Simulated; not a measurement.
`[CH3][Ge][O][SiH3]` + `O[SiH](F)[SiH2]Cl` → `[SiH3][O][Ge][Cl]` + `C[SiH2][SiH](O)F`  (redistribution)

Program: an electronic-structure code. Geometries: PBE0-D4/def2-TZVP. ΔE: electronic, gas phase. CBS: MP2 limit from def2 TZ/QZ plus the TZ coupled-cluster correction, frozen cores. Functionals use def2-TZVPP. HSE06 is defined as in plane-wave codes. For Ge outer-core shells are correlated without core-valence functions, which leaves a few kJ/mol of doubt a bond. Scalar relativity is left out up to krypton. One conformer a species, not always the lowest.

```
             level  ΔE (kJ/mol)  difference from CCSD(T)/CBS
            B97M-V        -64.8                         -7.5
        r2SCAN0-D4        -62.3                         -5.0
          HSE06-D4        -63.7                         -6.4
          BHLYP-D4        -64.6                         -7.3
           ωB97M-V        -62.5                         -5.2
            B2PLYP        -62.8                         -5.5
          PBE-QIDH        -59.1                         -1.8
              BLYP        -68.1                        -10.8
           r2SCAN0        -62.0                         -4.7
         CAM-B3LYP        -63.6                         -6.3
           LC-ωPBE        -58.6                         -1.3
       HF/def2-SVP        -66.8                         -9.5
     CCSD/def2-SVP        -65.9                         -8.6
    MP2/def2-TZVPP        -57.0                          0.3
CCSD(T)/def2-TZVPP        -57.3                          0.0
     HF/def2-QZVPP        -59.0                         -1.7
       CCSD(T)/CBS        -57.3                            0
```

Task: What do rigid-rotor, harmonic-oscillator terms from PBE0-D4/def2-TZVP frequencies (298.15 K, 1 bar) make of the CCSD(T)/CBS value? (Best estimate.)

Result: The calculation gave: ΔZPE = +1.9 kJ/mol, ΔH = -55.7 kJ/mol, ΔS = -7 J/(mol·K), ΔG = -53.7 kJ/mol. Modes under 50 cm⁻¹ make the entropy rough.

Largest T1 diagnostic among the species: 0.014.

Leaving LDA and LC-ωPBE aside and taking each functional with its dispersion term where it has one, the values, not all of them listed here, spread over 10.1 kJ/mol, from BLYP-D4 to PBE-QIDH. From BLYP to BHLYP (50 % exact exchange), in def2-TZVPP and without D4, ΔE moves by +4.7 kJ/mol. At CCSD(T), def2-SVP lies −9.9 kJ/mol from the extrapolated value and def2-TZVPP −0.1 kJ/mol.

CCSD(T)/CBS has its own doubt, a few kJ/mol and more with outer-core shells, so smaller differences from it don't rank the levels.

Wall times of runs on species here (7 to 12 atoms): BLYP-D4/def2-TZVPP single point (4 runs), 1.6 to 4.7 s each; LC-wPBE/def2-TZVPP single point (2 runs), 4.9 to 5.5 s each; CCSD(T)/def2-SVP single point (4 runs), 2.9 to 15 s each; B97M-V/def2-TZVPP single point (4 runs), 6.5 to 17 s each; PBE0-D4/def2-TZVP relaxation (4 runs), 27 to 99 s each; PBE0-D4/def2-TZVP vibrational analysis (4 runs), 95 s to 7.9 min each. They ran on 2 to 4 threads of Arm Neoverse N1 (where recorded). Some hosts were shared, so the times are rough. The program was a development build.
